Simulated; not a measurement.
Bonds to the group Y in Y-Sn(N(CH3)2)3. Gas-phase values, no solvent. Each species was relaxed from one start; no search for lower structures was made at this level. In the def2 sets, heavy atoms carry core potentials. Strings in code marks are SMILES.

The HOMO from two functionals at the same geometries (PBE0-D3(BJ)/def2-SVP), both: PBE-D3(BJ)/def2-SVP and PBE0-D3(BJ)/def2-SVP.

| species | PBE-D3(BJ)/def2-SVP (eV) |
|---|---|
| Y = methyl | -4.29 |
| Y = ethyl (`C[N](C)[Sn]([N](C)C)([CH2]C)[N](C)C`) | -4.26 |
| Y = isopropyl (`C[CH](C)[Sn]([N](C)C)([N](C)C)[N](C)C`) | -4.16 |
| Y = n-butyl | -4.26 |
| Y = tert-butyl (`C[N](C)[Sn]([N](C)C)([N](C)C)[C](C)(C)C`) | -4.25 |
| Y = vinyl (`C=[CH][Sn]([N](C)C)([N](C)C)[N](C)C`) | -4.24 |
| Y = benzyl | -4.24 |
| Y = phenyl (`C[N](C)[Sn]([c]1ccccc1)([N](C)C)[N](C)C`) | -4.25 |
| Y = 2,2,2-trifluoroethyl (`C[N](C)[Sn]([N](C)C)([N](C)C)[CH2]C(F)(F)F`) | -4.41 |
| Y = but-3-enyl (`C=CC[CH2][Sn]([N](C)C)([N](C)C)[N](C)C`) | -4.31 |

Problem. What does PBE0-D3(BJ)/def2-SVP give for each?

Solution. 
- Y = methyl: -5.61
- Y = ethyl (`C[N](C)[Sn]([N](C)C)([CH2]C)[N](C)C`): -5.58
- Y = isopropyl (`C[CH](C)[Sn]([N](C)C)([N](C)C)[N](C)C`): -5.46
- Y = n-butyl: -5.57
- Y = tert-butyl (`C[N](C)[Sn]([N](C)C)([N](C)C)[C](C)(C)C`): -5.55
- Y = vinyl (`C=[CH][Sn]([N](C)C)([N](C)C)[N](C)C`): -5.54
- Y = benzyl: -5.55
- Y = phenyl (`C[N](C)[Sn]([c]1ccccc1)([N](C)C)[N](C)C`): -5.55
- Y = 2,2,2-trifluoroethyl (`C[N](C)[Sn]([N](C)C)([N](C)C)[CH2]C(F)(F)F`): -5.74
- Y = but-3-enyl (`C=CC[CH2][Sn]([N](C)C)([N](C)C)[N](C)C`): -5.63
Over these rows, drawn at random from the members with no instability flagged (it was tested for open shells, ions and some series alone), PBE minus PBE0-D3(BJ): mean +1.31 eV, from +1.30 eV to +1.33 eV.
